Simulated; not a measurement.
A set of 12 reactions (group exchange), with CCSD(T)/CBS values in kJ/mol:

```json
{"reaction": "`COB(C)[SeH]` + `[CH3][AlH][OH]` → `[OH][AlH][CH2][SeH]` + `CBOC`", "ΔE": "105.4"}
{"reaction": "`[F][GeH2][GeH3]` + `BCO` → `B[CH](O)[GeH3]` + `[F][GeH3]`", "ΔE": "32.3"}
{"reaction": "`[ZnH][O][GeH3]` + `C=C(N)OC` → `C=C(N)[O][GeH3]` + `C[O][ZnH]`", "ΔE": "36.8"}
{"reaction": "`O/C=N/CF` + `C=C=N` → `N=C=CCF` + `N=CO`", "ΔE": "2.9"}
{"reaction": "`[F][GeH2][GeH3]` + `[SiH3]S` → `[F][GeH2][SiH2]S` + GeH₄", "ΔE": "16.7"}
{"reaction": "`[SiH3][O][AlH][SiH3]` + `BC=O` → `O=CB[SiH3]` + `[OH][AlH][SiH3]`", "ΔE": "117.3"}
{"reaction": "`C[B](C)[SnH3]` + `CCNC` → `CNB(C)C` + `C[CH2][SnH3]`", "ΔE": "-178.5"}
{"reaction": "`C[SiH]([SiH3])[AsH2]` + `C=S` → `C[SiH]([SiH3])C=S` + `[AsH3]`", "ΔE": "30.6"}
{"reaction": "`BBC` + `[NH2][GaH][OH]` → `C[BH][Ga]([NH2])[OH]` + BH₃", "ΔE": "6.9"}
{"reaction": "`BrCCBr` + SiH₄ → `[SiH3]CCBr` + HBr", "ΔE": "-40.9"}
{"reaction": "`OC[SiH](F)F` + `CC(C)C(N)=O` → `CC(C)[SiH](F)F` + `NC(=O)CO`", "ΔE": "-20.4"}
{"reaction": "`C=C(F)O[SiH3]` + `FC=C(F)F` → `C=C(F)C(F)=C(F)F` + `O[SiH3]`", "ΔE": "-28.5"}
```

Program: an electronic-structure code. Geometries: PBE0-D4/def2-TZVP. ΔE: electronic, gas phase. CBS: MP2 limit from def2 TZ/QZ plus the TZ coupled-cluster correction, frozen cores. This one scheme is used for every species. Functionals use def2-TZVPP. B3LYP here is the variant with VWN-RPA as its local correlation; programs differ in this. def2 core potentials past Kr. For As, Br, Ga, Ge, Se, Sn outer-core shells are correlated without core-valence functions, which leaves a few kJ/mol of doubt a bond. Scalar relativity is left out up to krypton. Each species was taken in one conformer, which may not be the lowest. Close contacts that the SMILES don't draw, and that count in the energies: Se···Al 2.72 Å in `[OH][AlH][CH2][SeH]`; O···B 1.68 Å in `BCO`.

(1) Give the mean, mean absolute and largest difference (level minus CCSD(T)/CBS, kJ/mol) for: PBE-D4, PBE0-D4, B3LYP-D4, ωB97X-V, ωB97M-V, B2PLYP, PBE, r2SCAN, PBE0, CCSD(T)/def2-TZVPP, HF/def2-QZVPP, MP2/def2-QZVPP, SCS-MP2/def2-QZVPP, CCSD/CBS(def2). (Estimate.)

The largest T1 diagnostic in the set is 0.021, for `BC=O` (customary mark 0.02).

CCSD(T)/CBS is a level of theory with its own doubt, and the functionals carry their triple-zeta basis error, so these figures describe this set and don't rank the functionals.

Results:

(1) The calculation gave: 
```
             level  mean  mean absolute  largest
            PBE-D4  -1.7            6.1    -26.6
           PBE0-D4  -0.3            4.3    -15.1
          B3LYP-D4   0.3            2.9      7.5
           ωB97X-V   1.8            3.3      8.9
           ωB97M-V   0.8            2.7      8.0
            B2PLYP   1.4            2.7      6.7
               PBE  -0.8            6.3    -27.1
            r2SCAN   0.5            3.7     16.4
              PBE0   0.5            4.7    -15.7
CCSD(T)/def2-TZVPP   0.1            0.9     -1.8
     HF/def2-QZVPP   6.4            7.4     33.3
    MP2/def2-QZVPP   0.5            2.6      8.4
SCS-MP2/def2-QZVPP   1.3            2.7     13.3
    CCSD/CBS(def2)   1.1            1.3      4.6
```

Wall times of runs on species here (2 to 15 atoms): PBE-D4/def2-TZVPP single point (47 runs), 0.35 to 9.5 s each on 2 to 8 threads, plus one NVIDIA H100 GPU for 2 of the runs; B3LYP-D4/def2-TZVPP single point (47 runs), 0.45 to 15 s each on 2 to 8 threads, plus one NVIDIA H100 GPU for 2 of the runs; B97M-V/def2-TZVPP single point (36 runs), 1 to 14 s each on 2 to 8 threads, plus one NVIDIA H100 GPU for 2 of the runs; MP2/def2-QZVPP single point (37 runs), 4.3 to 39 s each on 2 to 8 threads, plus one NVIDIA H100 GPU for 4 of the runs; CCSD(T)/def2-QZVPP single point (8 runs), 4.6 s to 9.2 min each on 2 to 4 threads; PBE0-D4/def2-TZVP vibrational analysis (36 runs), 3.5 s to 3.6 min each on 2 to 8 threads, plus one NVIDIA H100 GPU for 3 of the runs. They ran on various AMD EPYC, Arm Neoverse and Intel Xeon processors (where recorded). Some hosts and some GPUs were shared, and the program was a development build.
